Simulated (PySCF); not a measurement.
# Finite-field polarisability of F²⁺ (fluorine, charge +2)

[He] 2s2 2p3, high-spin 4S determinant. Computed with PySCF 2.14 in x2c-TZVPPall with one added diffuse shell each of s, p, d type (6s4p3d1f, 40 functions), with the spin-free X2C one-electron Hamiltonian (Gaussian nucleus). Frozen: 1s2. Energy changes in a uniform field (μhartree):

| axis | F (au) | HF | MP2 | CCSD | CCSD(T) |
| --- | --- | --- | --- | --- | --- |
| x | 0.013 | -106.497 | -102.264 | -102.088 | -102.064 |
| x | 0.026 | -425.980 | -409.066 | -408.360 | -408.264 |

**Question.** Derive α along x at CCSD(T) from the two fields.

**Answer.** With ΔE = −αF²/2 − γF⁴/24, α = −(16 ΔE(F) − ΔE(2F))/(6F²) = 1.208 bohr³.

**Question.** And the mean polarisability at each level?

**Answer.** HF 1.260, MP2 1.210, CCSD 1.208, CCSD(T) 1.208 bohr³.
